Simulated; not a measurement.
The numbers below are computed, except where a source is named.
Fractional charge and spin in the 6p shell of einsteinium: the spin-up occupation runs from 2 to 3 and the spin-down occupation from 2 to 3; the fullest corner is Es3+, [Hg] 5f(up 5, down 5) 6p(up 3, down 3). Code: a radial shooting solver on a logarithmic mesh with Libxc functionals. Model: scalar-relativistic Kohn-Sham, r2SCAN, spin-polarised, spherical densities, finite nucleus; meta-GGA in the generalised Kohn-Sham scheme; Fermi nuclear charge, rms radius of each element as measured or else 0.836 A^(1/3) + 0.57 fm. Energy (eV) above the fullest corner. The planes named below are the two flat planes that join the four corners, with an edge along up + down = one added electron.

| down \ up | 2 | 2.25 | 2.5 | 2.75 | 3 |
|---|---|---|---|---|---|
| 2 | 132.427 | 112.900 | 94.189 | 76.292 | 59.206 |
| 2.25 | 112.900 | 94.274 | 76.456 | 59.443 | 43.233 |
| 2.5 | 94.189 | 76.456 | 59.522 | 43.386 | 28.044 |
| 2.75 | 76.292 | 59.443 | 43.386 | 28.118 | 13.634 |
| 3 | 59.206 | 43.233 | 28.044 | 13.634 | 0.000 |

Corners above the fullest one (they belong to Es4+ and the next ion): (up 3, down 2) 59.206 eV, (up 2, down 3) 59.206 eV, (up 2, down 2) 132.43 eV. With half an added electron in each spin the energy lies 0.316 eV from the planes, and with half an added electron in spin up alone -1.628 eV. The planes are only a guide here: the flat-plane condition holds for ground states with one frontier orbital, while this shell lies below other occupied shells, so the corners above the fullest one are inner-hole states and not the ground states of those ions.

Time and hardware: 15 timed runs behind this took 0.23 to 2.9 s of wall time each (median 0.25 s), on one thread (processor not recorded).
